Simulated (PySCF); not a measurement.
Molecule: 3,5-dimethyl-1,2-azaphosphinine (as named in the source) (SMILES c1c(C)cc(C)pn1).

Numbering as in the mapped SMILES `[CH3:1][c:2]1[cH:3][n:4][p:5][c:6]([CH3:7])[cH:8]1`. Each H is labelled by its parent atom.

Geometry PBE0-D3(BJ)/def2-SVP throughout; GIAO in PySCF 2.14.0 with density-fitted response routines, gas phase, one conformer, non-relativistic; equivalent atoms averaged; basis pcSseg-1.

For orientation, OPBE gives these shifts δ (against TMS, NH3 at the same level): C3 152.1, C8 135.7, C2 125.3, C1 23.2, C7 22.8, N4 389.9, H(C3) 9.45, H(C8) 7.64, H(C1) 2.44 ppm.

A run gave: C3 168.1, C8 152.4, C2 138.2, C1 21.5, C7 20.0, N4 427.9, H(C3) 9.43, H(C8) 7.93, H(C1) 2.45 ppm (shifts δ (against TMS, NH3 at the same level)).

**Question.** Which functional was used in that run?
A. CAM-B3LYP
B. LC-wPBE
C. HF
D. LDA
E. BHandHLYP

**Answer.** B. C3 tells them apart best: LC-wPBE gives 168.1, CAM-B3LYP gives 165.5, HF gives 165.9, BHandHLYP gives 164.7, LDA gives 164.2 ppm.

Run times: 6 timed runs behind this (inputs of 16 atoms) took 16 to 53 s of wall time each (median 41 s), on one thread (processor not recorded). For example: HF/pcSseg-1 NMR shielding, 16 s; LC-wPBE/pcSseg-1 NMR shielding, 53 s. This isn't a like-for-like benchmark.
